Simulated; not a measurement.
A geometry optimisation was started from the structure below. [Br3Ge]+ (intended: bonds Br1–Ge2, Ge2–Br3, Ge2–Br4), all coordinates scaled by 0.88.

```xyz
4

Br     1.8993    -0.6616     0.0306
Ge     0.0006     0.0019    -0.0002
Br    -1.5221    -1.3156    -0.0248
Br    -0.3778     1.9752    -0.0055
```
Charge +1, spin multiplicity 1.

Method: PBE0/def2-TZVP, restricted.

After 4 energy evaluations the energy has fallen by 33.7 kcal/mol and the intended bonds are there. The end point (D3h): minimum.

Final geometry:
```xyz
4

Br     2.0802    -0.7237     0.0334
Ge     0.0001    -0.0001     0.0000
Br    -1.6667    -1.4398    -0.0272
Br    -0.4136     2.1634    -0.0061
```

Bonds are judged by distance (1.2 times the sum of covalent radii, 1.32 for bridging hydrogen, 1.5 where pieces are held stiffly; atoms across a flat four-ring of two O, N, S or halogen bridges, and doubly bridged s-block atoms, are not joined).
